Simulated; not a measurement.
The numbers below are computed, except where a source is named.
U IV, configuration [Rn] 5f2 7s1 (not the ground configuration).

Code: a radial shooting solver on a logarithmic mesh with Libxc functionals. Model: scalar-relativistic Kohn-Sham, PBE, spin-unpolarised, spherical densities, finite nucleus; Fermi nuclear charge, rms radius 5.8571 fm.

Energy parts (hartree):
part                       energy
total                 -27959.8311
kinetic                32835.5787
electron-nucleus      -70637.3680
Hartree                10312.5754
exchange-correlation    -470.6171

Orbitals (lengths in bohr, moments of r in powers of bohr; r(90%) holds 90 % of the orbital's charge):
| orbital | occ. | eigenvalue (hartree) | <r> | <1/r> | r(90%) |
|---|---|---|---|---|---|
| 1s | 2 | -4261.056 | 0.01366 | 122.5 | 0.0253 |
| 2s | 2 | -797.7182 | 0.05733 | 28.89 | 0.0896 |
| 2p | 6 | -663.4521 | 0.05340 | 24.15 | 0.0874 |
| 3s | 2 | -202.2584 | 0.1479 | 10.65 | 0.217 |
| 3p | 6 | -164.9593 | 0.1521 | 9.319 | 0.228 |
| 3d | 10 | -132.4702 | 0.1383 | 8.647 | 0.214 |
| 4s | 2 | -52.36114 | 0.3203 | 4.649 | 0.458 |
| 4p | 6 | -40.16783 | 0.3449 | 4.093 | 0.498 |
| 4d | 10 | -27.85472 | 0.3580 | 3.697 | 0.529 |
| 4f | 14 | -14.80483 | 0.3545 | 3.353 | 0.549 |
| 5s | 2 | -12.47972 | 0.6670 | 2.096 | 0.941 |
| 5p | 6 | -8.70710 | 0.7503 | 1.810 | 1.07 |
| 5d | 10 | -4.71871 | 0.8798 | 1.503 | 1.28 |
| 6s | 2 | -2.77126 | 1.447 | 0.9111 | 2.04 |
| 6p | 6 | -1.82445 | 1.742 | 0.7413 | 2.48 |
| 5f | 2 | -1.14274 | 1.341 | 0.9780 | 2.11 |
| 7s | 1 | -0.86941 | 3.191 | 0.3990 | 4.48 |

The highest occupied level is 7s at -23.658 eV. The electron density at the nucleus is 6.766e+06 e/bohr^3 (large components only).

Timing: the run behind this took 0.19 s of wall time on one thread (processor not recorded).
